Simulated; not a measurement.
Values are calculated unless marked as measured or tabulated.
Species: Au I. Configuration: [Xe] 4f14 5d9 6s1 6d1 (not the ground configuration).

Level of theory: non-relativistic Kohn-Sham, SOGGA, spin-polarised, spherical densities, point nucleus; open shells are filled with parallel spins first (spin-orbit coupling, left out, can overturn this in heavy ions); relativity is left out, which matters for an element this heavy (a radial shooting solver on a logarithmic mesh with Libxc functionals).

Energy parts (Ry):
| part | energy |
|---|---|
| total | -35727.5177 |
| kinetic | 35718.8567 |
| electron-nucleus | -85064.4713 |
| Hartree | 14291.1556 |
| exchange-correlation | -673.0586 |

Orbitals (lengths in bohr, moments of r in powers of bohr):
| orbital | occ. | eigenvalue (Ry) | <r> | <r^2> | <1/r> |
|---|---|---|---|---|---|
| 1s up | 1 | -5369.738 | 0.01917 | 0.0004909 | 78.43 |
| 1s down | 1 | -5369.737 | 0.01917 | 0.0004909 | 78.43 |
| 2s up | 1 | -896.6655 | 0.08074 | 0.007638 | 18.46 |
| 2s down | 1 | -896.6592 | 0.08074 | 0.007638 | 18.46 |
| 2p up | 3 | -862.1525 | 0.06822 | 0.005634 | 18.50 |
| 2p down | 3 | -862.1474 | 0.06822 | 0.005634 | 18.50 |
| 3s up | 1 | -210.3367 | 0.2038 | 0.04730 | 7.150 |
| 3s down | 1 | -210.3334 | 0.2038 | 0.04730 | 7.150 |
| 3p up | 3 | -194.0513 | 0.1941 | 0.04354 | 7.106 |
| 3p down | 3 | -194.0480 | 0.1941 | 0.04354 | 7.106 |
| 3d up | 5 | -163.6387 | 0.1695 | 0.03355 | 7.039 |
| 3d down | 5 | -163.6341 | 0.1695 | 0.03355 | 7.039 |
| 4s up | 1 | -44.84331 | 0.4489 | 0.2269 | 3.125 |
| 4s down | 1 | -44.83739 | 0.4488 | 0.2269 | 3.125 |
| 4p up | 3 | -37.81996 | 0.4529 | 0.2328 | 3.038 |
| 4p down | 3 | -37.81365 | 0.4529 | 0.2327 | 3.038 |
| 4d up | 5 | -24.90134 | 0.4610 | 0.2452 | 2.856 |
| 4d down | 5 | -24.89390 | 0.4610 | 0.2451 | 2.856 |
| 4f up | 7 | -7.59056 | 0.4869 | 0.2858 | 2.508 |
| 4f down | 7 | -7.58099 | 0.4865 | 0.2854 | 2.509 |
| 5s up | 1 | -6.86138 | 1.026 | 1.180 | 1.294 |
| 5s down | 1 | -6.81697 | 1.024 | 1.177 | 1.296 |
| 5p up | 3 | -4.63270 | 1.115 | 1.406 | 1.181 |
| 5p down | 3 | -4.58388 | 1.113 | 1.400 | 1.183 |
| 5d up | 5 | -1.19048 | 1.503 | 2.664 | 0.8733 |
| 5d down | 4 | -1.12491 | 1.491 | 2.618 | 0.8800 |
| 6s up | 1 | -0.68326 | 2.892 | 9.471 | 0.4340 |
| 6s down | 0 | -0.58995 | 2.917 | 9.662 | 0.4311 |
| 6d up | 1 | -0.05620 | 9.711 | 107.0 | 0.1224 |

The highest occupied level is 6d up at -0.765 eV. The configuration is held as typed, so some empty levels lie below it. Spin moment in Bohr magnetons: 3. Summed over all electrons, <r^2> = 160.1 bohr^2, which gives a Langevin (diamagnetic) susceptibility term of -127 x 10^-6 cm^3/mol. The density falls to 0.001 e/bohr^3 at r = 4.16 bohr.

Run on one thread of a shared host, so times are rough (AMD EPYC 7R43 64-Core Processor): 0.31 s of CPU time, 0.31 s wall, 18 iterations on 2728 mesh points.
